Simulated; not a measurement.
Program: an electronic-structure code. Geometries: PBE0-D4/def2-TZVP. ΔE: electronic, gas phase. CCSD(T)/CBS is the MP2 limit (def2-TZVPP, def2-QZVPP) plus CCSD(T) − MP2 in def2-TZVPP, frozen cores. DFT in def2-TZVPP. Each species was taken in one conformer, which may not be the lowest.

Consider the formal exchange of groups at a C–N bond: `C/N=C\CCl` + `CB[SiH2]N` → `CB(C)[SiH2]N` + `N=CCCl`.

```
             level  ΔE (eV)
           ωB97M-V    -0.86
   CCSD/def2-TZVPP    -0.82
CCSD(T)/def2-TZVPP    -0.83
     MP2/CBS(def2)    -0.86
```

(1) What does CCSD(T)/CBS give? (Best estimate.)

Largest T1 diagnostic among the species: 0.011.

Results:

(1) The program gave: -0.84 eV. The listed levels differ from it by -0.02, 0.02, 0.01, -0.02 eV.

In def2-TZVPP, CCSD(T) changes the Hartree–Fock value by −0.12 eV (the triples alone add −0.01 eV) and MP2 changes it by −0.14 eV.

CCSD(T)/CBS has its own doubt, a few kJ/mol and more with outer-core shells, so smaller differences from it don't rank the levels.

Wall times of runs on species here (8 to 15 atoms): PBE0-D4/def2-TZVPP single point (4 runs), 2.6 to 4.1 s each; CCSD(T)/def2-TZVPP single point (4 runs), 54 s to 9.4 min each. They ran on 2 to 4 threads of Arm Neoverse V1 or Arm Neoverse V2 (where recorded). Some hosts were shared, and the program was a development build.
